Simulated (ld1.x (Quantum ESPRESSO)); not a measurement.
**rhenium (Re): PAW pseudisation with LDA (PZ), scalar-relativistic reference atom.**

ld1.x (Quantum ESPRESSO) 7.5 was run on this input:

```
&input
   title='Re', zed=75., rel=1, dft='PZ', iswitch=3,
   config='[Xe] 4f14 5d5 6s2 6p0',
   nld=4, rlderiv=2.60, eminld=-8.0, emaxld=5.0, deld=0.04
 /
 &inputp
   pseudotype=3, lpaw=.true., tm=.true., lloc=-1, rcloc=0.95,
   nlcc=.false.,
   which_augfun='BG', rmatch_augfun=0.65,
   file_pseudopw='Re.UPF', file_wfcaegen='ae.wfc', file_wfcncgen='nc.wfc', file_beta='beta', file_chi='chi', file_wfcusgen='us.wfc'
 /
8
5S  1  0   2.00   0.00  1.35  1.45  0.0
6S  2  0   2.00   0.00  1.35  1.45  0.0
5P  2  1   6.00   0.00  1.75  2.20  0.0
6P  3  1   0.00   0.00  1.75  2.20  0.0
5D  3  2   5.00   0.00  1.75  2.40  0.0
5D  3  2   0.00   0.60  1.75  2.40  0.0
4F  4  3  14.00   0.00  0.90  1.05  0.0
4F  4  3   0.00  -1.70  0.90  1.05  0.0
 &test
   configts(1)='4f14 5s2 5p6 5d5 6s2 6p0'
 /
```

Command:

```bash
ld1.x < Re.in > Re.out
```

Resulting log (shortened: banner, matrices, multipoles, cross overlaps and the repeated all-electron block are left out):

```
Program LD1 v.7.5
     --------------------------- All-electron run ----------------------------

     Re
     scalar relativistic calculation

     atomic number is 75.00
     dft =PZ   lsd =0 sic =0 latt =0  beta=0.20 tr2=1.0E-14
     Exchange-correlation= PZ
                           (   1   1   0   0   0   0   0)
     mesh =1275 r(mesh) = 100.23444 a.u. xmin = -7.00 dx = 0.01250
     1 Ry =  13.60569312 eV, c = 137.03599908

     n l     nl                  e(Ry)          e(Ha)          e(eV)
     1 0     1S 1( 2.00)     -5263.0806     -2631.5403    -71607.8595
     2 0     2S 1( 2.00)      -912.6070      -456.3035    -12416.6510
     2 1     2P 1( 6.00)      -796.6832      -398.3416    -10839.4270
     3 0     3S 1( 2.00)      -211.2509      -105.6255     -2874.2149
     3 1     3P 1( 6.00)      -177.0762       -88.5381     -2409.2439
     4 0     4S 1( 2.00)       -44.0356       -22.0178      -599.1351
     4 1     4P 1( 6.00)       -32.8221       -16.4111      -446.5677
     3 2     3D 1(10.00)      -138.2797       -69.1398     -1881.3907
     5 0     5S 1( 2.00)        -6.2846        -3.1423       -85.5064
     5 1     5P 1( 6.00)        -3.4698        -1.7349       -47.2093
     4 2     4D 1(10.00)       -18.7554        -9.3777      -255.1807
     4 3     4F 1(14.00)        -3.1310        -1.5655       -42.5991
     5 2     5D 1( 5.00)        -0.4096        -0.2048        -5.5722
     6 0     6S 1( 2.00)        -0.4529        -0.2265        -6.1624
     6 1     6P 1( 0.00)        -0.1057        -0.0528        -1.4379

     final scf error:  5.0E-15 reached in  29 iterations

     Etot =  -33365.215906 Ry,  -16682.607953 Ha, -453956.888603 eV

     Ekin =   36869.609471 Ry,   18434.804736 Ha,  501636.592027 eV
     Encl =  -82616.592699 Ry,  -41308.296350 Ha,-1124056.007133 eV
     Eh   =   13023.310770 Ry,    6511.655385 Ha,  177191.169785 eV
     Exc  =    -641.543448 Ry,    -320.771724 Ha,   -8728.643282 eV

     normalization and overlap integrals

     s(1S/1S) =  1.000000  <r> =   0.0180  <r2> =    0.0004  r(max) =   0.0112
     s(2S/2S) =  1.000000  <r> =   0.0763  <r2> =    0.0069  r(max) =   0.0644
     s(2P/2P) =  1.000000  <r> =   0.0684  <r2> =    0.0057  r(max) =   0.0527
     s(3S/3S) =  1.000000  <r> =   0.1976  <r2> =    0.0446  r(max) =   0.1818
     s(3P/3P) =  1.000000  <r> =   0.1980  <r2> =    0.0454  r(max) =   0.1795
     s(4S/4S) =  1.000000  <r> =   0.4408  <r2> =    0.2194  r(max) =   0.4148
     s(4P/4P) =  1.000000  <r> =   0.4689  <r2> =    0.2501  r(max) =   0.4306
     s(3D/3D) =  1.000000  <r> =   0.1793  <r2> =    0.0377  r(max) =   0.1470
     s(5S/5S) =  1.000000  <r> =   1.0347  <r2> =    1.2031  r(max) =   0.9347
     s(5P/5P) =  1.000000  <r> =   1.2075  <r2> =    1.6541  r(max) =   1.0592
     s(4D/4D) =  1.000000  <r> =   0.5002  <r2> =    0.2899  r(max) =   0.4415
     s(4F/4F) =  1.000000  <r> =   0.5805  <r2> =    0.4193  r(max) =   0.4148
     s(5D/5D) =  1.000000  <r> =   1.9308  <r2> =    4.5370  r(max) =   1.4298
     s(6S/6S) =  1.000000  <r> =   3.0541  <r2> =   10.6617  r(max) =   2.5409
     s(6P/6P) =  1.000000  <r> =   4.6061  <r2> =   24.9332  r(max) =   3.6057

     ------------------------ End of All-electron run ------------------------

     --------------------- Generating PAW atomic setup --------------------

      Generating local potential from pseudized AE potential:
      Matching radius rcloc =   0.9500

      Local pseudo, rcloc= 0.958 Estimated cut-off energy=    27.04 Ry

      Computing core charge for PAW:

       r > 0.30 : true rho core
       r < 0.30 : rho core = a sin(br)/r    a= 166.42  b=   6.83

      Integrated core pseudo-charge :  23.87
      Wfc-us  5S rcutus= 1.466  Estimated cut-off energy=    24.89 Ry
      Wfc-us  6S rcutus= 1.466  Estimated cut-off energy=    47.68 Ry
      Wfc-us  5P rcutus= 2.187  Estimated cut-off energy=    18.36 Ry
      Wfc-us  6P rcutus= 2.187  Estimated cut-off energy=    34.34 Ry
      Wfc-us  5D rcutus= 2.417  Estimated cut-off energy=    19.97 Ry
      Wfc-us  5D rcutus= 2.417  Estimated cut-off energy=    31.55 Ry
      Wfc-us  4F rcutus= 1.059  Estimated cut-off energy=   144.11 Ry
      Wfc-us  4F rcutus= 1.059  Estimated cut-off energy=   195.17 Ry

     Required augmentation: BG   radius:    0.650000
     Message from routine us2paw:
     WARNING: using Bloechl style augmentation functions is not a good idea, as analytical overlap are not implemented in pwscf: use BESSEL or GAUSS instead.
     Message from routine us2paw:
     WARNING: using Bloechl style augmentation functions is not a good idea, as analytical overlap are not implemented in pwscf: use BESSEL or GAUSS instead.
     Message from routine us2paw:
     WARNING: using Bloechl style augmentation functions is not a good idea, as analytical overlap are not implemented in pwscf: use BESSEL or GAUSS instead.
     Message from routine us2paw:
     WARNING: using Bloechl style augmentation functions is not a good idea, as analytical overlap are not implemented in pwscf: use BESSEL or GAUSS instead.
     [... 1 repeated lines left out ...]
     WARNING: using Bloechl style augmentation functions is not a good idea, as analytical overlap are not implemented in pwscf: use BESSEL or GAUSS instead.
     [... 1 repeated lines left out ...]
     WARNING: using Bloechl style augmentation functions is not a good idea, as analytical overlap are not implemented in pwscf: use BESSEL or GAUSS instead.
     [... 1 repeated lines left out ...]
     WARNING: using Bloechl style augmentation functions is not a good idea, as analytical overlap are not implemented in pwscf: use BESSEL or GAUSS instead.
     [... 1 repeated lines left out ...]
     WARNING: using Bloechl style augmentation functions is not a good idea, as analytical overlap are not implemented in pwscf: use BESSEL or GAUSS instead.
     [... 1 repeated lines left out ...]
     WARNING: using Bloechl style augmentation functions is not a good idea, as analytical overlap are not implemented in pwscf: use BESSEL or GAUSS instead.
     [... 1 repeated lines left out ...]
     WARNING: using Bloechl style augmentation functions is not a good idea, as analytical overlap are not implemented in pwscf: use BESSEL or GAUSS instead.
     [... 1 repeated lines left out ...]
     WARNING: using Bloechl style augmentation functions is not a good idea, as analytical overlap are not implemented in pwscf: use BESSEL or GAUSS instead.
     [... 1 repeated lines left out ...]
     WARNING: using Bloechl style augmentation functions is not a good idea, as analytical overlap are not implemented in pwscf: use BESSEL or GAUSS instead.
     [... 1 repeated lines left out ...]
     WARNING: using Bloechl style augmentation functions is not a good idea, as analytical overlap are not implemented in pwscf: use BESSEL or GAUSS instead.
     [... 1 repeated lines left out ...]
     WARNING: using Bloechl style augmentation functions is not a good idea, as analytical overlap are not implemented in pwscf: use BESSEL or GAUSS instead.
     [... 1 repeated lines left out ...]
     WARNING: using Bloechl style augmentation functions is not a good idea, as analytical overlap are not implemented in pwscf: use BESSEL or GAUSS instead.
     [... 1 repeated lines left out ...]
     WARNING: using Bloechl style augmentation functions is not a good idea, as analytical overlap are not implemented in pwscf: use BESSEL or GAUSS instead.
     [... 1 repeated lines left out ...]
     WARNING: using Bloechl style augmentation functions is not a good idea, as analytical overlap are not implemented in pwscf: use BESSEL or GAUSS instead.
     [... 1 repeated lines left out ...]
     WARNING: using Bloechl style augmentation functions is not a good idea, as analytical overlap are not implemented in pwscf: use BESSEL or GAUSS instead.
     [... 1 repeated lines left out ...]
     WARNING: using Bloechl style augmentation functions is not a good idea, as analytical overlap are not implemented in pwscf: use BESSEL or GAUSS instead.
     [... 1 repeated lines left out ...]
     WARNING: using Bloechl style augmentation functions is not a good idea, as analytical overlap are not implemented in pwscf: use BESSEL or GAUSS instead.
     [... 1 repeated lines left out ...]
     WARNING: using Bloechl style augmentation functions is not a good idea, as analytical overlap are not implemented in pwscf: use BESSEL or GAUSS instead.
     [... 1 repeated lines left out ...]
     WARNING: using Bloechl style augmentation functions is not a good idea, as analytical overlap are not implemented in pwscf: use BESSEL or GAUSS instead.
     [... 1 repeated lines left out ...]
     WARNING: using Bloechl style augmentation functions is not a good idea, as analytical overlap are not implemented in pwscf: use BESSEL or GAUSS instead.
     [... 1 repeated lines left out ...]
     WARNING: using Bloechl style augmentation functions is not a good idea, as analytical overlap are not implemented in pwscf: use BESSEL or GAUSS instead.
     [... 1 repeated lines left out ...]
     WARNING: using Bloechl style augmentation functions is not a good idea, as analytical overlap are not implemented in pwscf: use BESSEL or GAUSS instead.
     [... 1 repeated lines left out ...]
     WARNING: using Bloechl style augmentation functions is not a good idea, as analytical overlap are not implemented in pwscf: use BESSEL or GAUSS instead.
     [... 1 repeated lines left out ...]
     WARNING: using Bloechl style augmentation functions is not a good idea, as analytical overlap are not implemented in pwscf: use BESSEL or GAUSS instead.
     [... 1 repeated lines left out ...]
     WARNING: using Bloechl style augmentation functions is not a good idea, as analytical overlap are not implemented in pwscf: use BESSEL or GAUSS instead.
     [... 1 repeated lines left out ...]
     WARNING: using Bloechl style augmentation functions is not a good idea, as analytical overlap are not implemented in pwscf: use BESSEL or GAUSS instead.
     [... 1 repeated lines left out ...]
     WARNING: using Bloechl style augmentation functions is not a good idea, as analytical overlap are not implemented in pwscf: use BESSEL or GAUSS instead.
     Gaussians generated with zeta:    79.964867

     Estimated PAW energy =-1374.697564 Ryd

     ------------------- End of pseudopotential generation -------------------

     Computing logarithmic derivative in   2.58903
     Computing logarithmic derivative in   2.58903
     Computing the partial wave expansion
     R is outside the sphere for l=    0 j= 0.00
     R is outside the sphere for l=    0 j= 0.00
     R is outside the sphere for l=    1 j= 0.00
     R is outside the sphere for l=    1 j= 0.00
     R is outside the sphere for l=    2 j= 0.00
     R is outside the sphere for l=    2 j= 0.00
     R is outside the sphere for l=    3 j= 0.00
     R is outside the sphere for l=    3 j= 0.00

     ---------------------- Testing the pseudopotential ----------------------

     Re
     scalar relativistic calculation

     atomic number is 75.00   valence charge is 29.00
     dft = SLA  PZ   NOGX NOGC   lsd =0 sic =0 latt =0  beta=0.20 tr2=1.0E-14
     mesh =1275 r(mesh) = 100.23444 xmin = -7.00 dx = 0.01250

     n l     nl             e AE (Ry)        e PS (Ry)    De AE-PS (Ry)
     4 3     4F   1(14.00)       -3.13098       -3.13087       -0.00011
     1 0     5S   1( 2.00)       -6.28460       -6.28427       -0.00033
     2 1     5P   1( 6.00)       -3.46982       -3.46981       -0.00001
     3 2     5D   1( 5.00)       -0.40955       -0.40957        0.00002
     2 0     6S   1( 2.00)       -0.45293       -0.45289       -0.00004
     3 1     6P   1( 0.00)       -0.10568       -0.10562       -0.00006

     eps = 6.9E-15  iter = 14

     Etot =  -33365.215906 Ry,  -16682.607953 Ha, -453956.888603 eV
     Etotps = -1374.697676 Ry,    -687.348838 Ha,  -18703.714716 eV

     Ekin =    1391.969063 Ry,     695.984532 Ha,   18938.703908 eV
     Encl =   -2885.269516 Ry,   -1442.634758 Ha,  -39256.091612 eV
     Ehrt =     760.146667 Ry,     380.073333 Ha,   10342.322274 eV
     Ecxc =    -641.543890 Ry,    -320.771945 Ha,   -8728.649286 eV

     ---------------------- End of pseudopotential test ----------------------
```

Note: ghost state, extra bound levels that the all-electron valence spectrum of the same l lacks: s at -277.5 eV (p not tested). A true bound ghost makes a file unfit for plane-wave use. Its overlap operator is not positive definite in a basis up to 400 Ry (lowest eigenvalue p -0.63), so the file is unfit for use: the generalised eigenproblem breaks down once the basis is large enough, and its test numbers describe a broken file.

Generation and configuration tests took about 3.4 s on one core of a shared server CPU.

Transferability test of the new file with ld1.x, input:

```
&input
   title='Re', zed=75., rel=1, dft='PZ', iswitch=2,
   config='[Xe] 4f14 5d5 6s2 6p0'
 /
 &test
   file_pseudo='Re.UPF', nconf=10,
   configts(1)='4f14 5s2 5p6 5d5 6s2 6p0',
   configts(2)='4f14 5s2 5p6 5d5 6s1 6p0',
   configts(3)='4f14 5s2 5p6 5d5 6s0 6p0',
   configts(4)='4f14 5s2 5p6 5d4 6s0 6p0',
   configts(5)='4f13 5s2 5p6 5d6 6s2 6p0',
   configts(6)='4f13 5s2 5p6 5d5 6s2 6p0',
   configts(7)='4f14 5s2 5p6 5d5 6s1 6p1',
   configts(8)='4f14 5s2 5p6 5d5.5 6s1.5 6p0',
   configts(9)='4f14 5s2 5p6 5d5 6s2 6p0', lsdts(9)=1,
   configts(10)='4f14 5s2 5p6 5d5 6s1 6p0', lsdts(10)=1
 /
```

```bash
ld1.x < Re.test.in > Re.test.out
```

Pseudopotential blocks of its output, shortened (energy terms left out; the distinct warnings before each block abridged to one line each):

```
     ---------------------- Testing the pseudopotential ----------------------

     n l     nl             e AE (Ry)        e PS (Ry)    De AE-PS (Ry)
     4 3     4F   1(14.00)       -3.13098       -3.13087       -0.00011
     1 0     5S   1( 2.00)       -6.28460       -6.28427       -0.00033
     2 1     5P   1( 6.00)       -3.46982       -3.46981       -0.00001
     3 2     5D   1( 5.00)       -0.40955       -0.40957        0.00002
     2 0     6S   1( 2.00)       -0.45293       -0.45289       -0.00004
     3 1     6P   1( 0.00)       -0.10568       -0.10562       -0.00006

     eps = 1.8E-15  iter = 19

     Etot =  -33365.215906 Ry,  -16682.607953 Ha, -453956.888603 eV
     Etotps = -1374.697670 Ry,    -687.348835 Ha,  -18703.714630 eV

     ---------------------- End of pseudopotential test ----------------------

          ---------------------- Testing the pseudopotential ----------------------

     n l     nl             e AE (Ry)        e PS (Ry)    De AE-PS (Ry)
     4 3     4F   1(14.00)       -3.70734       -3.70684       -0.00050
     1 0     5S   1( 2.00)       -6.86127       -6.88483        0.02357  !
     2 1     5P   1( 6.00)       -4.04755       -4.04324       -0.00431
     3 2     5D   1( 5.00)       -0.97082       -0.96664       -0.00417
     2 0     6S   1( 1.00)       -0.95563       -0.95861        0.00299
     3 1     6P   1( 0.00)       -0.52681       -0.53879        0.01199  !

     eps = 8.8E-15  iter = 35

     Etot =  -33364.516480 Ry,  -16682.258240 Ha, -453947.372430 eV
     Etotps = -1373.996775 Ry,    -686.998388 Ha,  -18694.178474 eV
     dEtot_ae =       0.699426 Ry
     dEtot_ps =       0.700894 Ry,   Delta E=      -0.001469 Ry

     ---------------------- End of pseudopotential test ----------------------

          Warning: n=4, l=3 expected 0 nodes, found 1
     ---------------------- Testing the pseudopotential ----------------------

     n l     nl             e AE (Ry)        e PS (Ry)    De AE-PS (Ry)
     4 3     4F   1(14.00)       -4.36206       -4.36877        0.00671  !
     1 0     5S   1( 2.00)       -7.51466       -7.58394        0.06927  !
     2 1     5P   1( 6.00)       -4.70029       -4.68955       -0.01074  !
     3 2     5D   1( 5.00)       -1.59690       -1.58570       -0.01120  !
     2 0     6S   1( 0.00)       -1.50236       -1.51314        0.01079  !
     3 1     6P   1( 0.00)       -0.99823       -1.05656        0.05833  !

     eps = 7.0E-15  iter = 39

     Etot =  -33363.290564 Ry,  -16681.645282 Ha, -453930.692986 eV
     Etotps = -1372.764199 Ry,    -686.382099 Ha,  -18677.408418 eV
     dEtot_ae =       1.925342 Ry
     dEtot_ps =       1.933471 Ry,   Delta E=      -0.008129 Ry

     ---------------------- End of pseudopotential test ----------------------

          Warning: n=3, l=1 expected 1 nodes, found 2
     ---------------------- Testing the pseudopotential ----------------------

     n l     nl             e AE (Ry)        e PS (Ry)    De AE-PS (Ry)
     4 3     4F   1(14.00)       -5.34262       -5.35428        0.01166  !
     1 0     5S   1( 2.00)       -8.48090       -8.49997        0.01907  !
     2 1     5P   1( 6.00)       -5.64701       -5.64704        0.00003
     3 2     5D   1( 4.00)       -2.45350       -2.44956       -0.00394
     2 0     6S   1( 0.00)       -2.18819       -2.19035        0.00217
     3 1     6P   1( 0.00)       -1.58949       -1.58949        0.00000

     eps = 7.8E-15  iter = 31

     Etot =  -33361.273408 Ry,  -16680.636704 Ha, -453903.248176 eV
     Etotps = -1370.754555 Ry,    -685.377278 Ha,  -18650.065823 eV
     dEtot_ae =       3.942499 Ry
     dEtot_ps =       3.943115 Ry,   Delta E=      -0.000616 Ry

     ---------------------- End of pseudopotential test ----------------------
```

The test run then stopped with an error in new_paw_hamiltonian: “negative rho”.
